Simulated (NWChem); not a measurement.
C$_{2}$H$_{5}$AlClN; SMILES of its parts CC#N.[AlH2][Cl]

```xyz
10

Al     1.0520     0.9906    -0.0032
H      1.8267     0.9790    -1.3945
H      1.8451     1.0009     1.3776
Cl    -0.8221     2.0428     0.0004
C     -0.5653    -3.3486    -0.0059
C     -0.0551    -1.9966     0.0053
N      0.3489    -0.9186     0.0116
H     -1.6640    -3.3268    -0.0426
H     -0.2438    -3.8752     0.9042
H     -0.1840    -3.8819    -0.8885
```
Atoms are numbered in this order, from 1.

Computed with NWChem. Structure relaxed at the PBE0/def2-SVP level. Level B3LYP/def2-SVP: energy and gradient on several grids; changes count from the extra-fine grid, which is no exact limit either.

```
grid     size of the energy change (μHa)  largest change of a gradient component (μHa/bohr)
-------  -------------------------------  -------------------------------------------------
xcoarse                             1000                                               5000
coarse                                40                                                200
medium                              < 10                                                 60
fine                                < 10                                               < 30
xfine                               < 10                                               < 30
```
